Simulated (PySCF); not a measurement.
**Cost of excited-state runs on SMILES C=C/C=C/C=C(\Br)C=C, C8H9Br**

Bonds (- single, = double, # triple, : aromatic): C1=C2, C2-C3, C3=C4, C4-C5, C5=C6, C6-Br7, C6-C8, C8=C9. C1 carries H10, H11; C2 carries H12; C3 carries H13; C4 carries H14; C5 carries H15; C8 carries H16; C9 carries H17, H18. Stereochemistry as in C=C/C=C/C=C(\Br)C=C. H10 is cis to C3; H17 is cis to C6; H11 is trans to C3; H18 is trans to C6.

PySCF with density fitting, on 1 thread of an Arm Neoverse V1, shared host. Command: `OMP_NUM_THREADS=1 python excited_run.py task.json out`

Question: How long does this run take, and how much memory?
- vibronic structure, B3LYP/6-31G*; Tamm-Dancoff

Answer: 
| run | level | basis functions | wall time | peak memory (GiB) |
| --- | --- | --- | --- | --- |
| vibronic structure | B3LYP/6-31G* | 162 | 48 s | 0.98 |

Times from a shared host are rough.
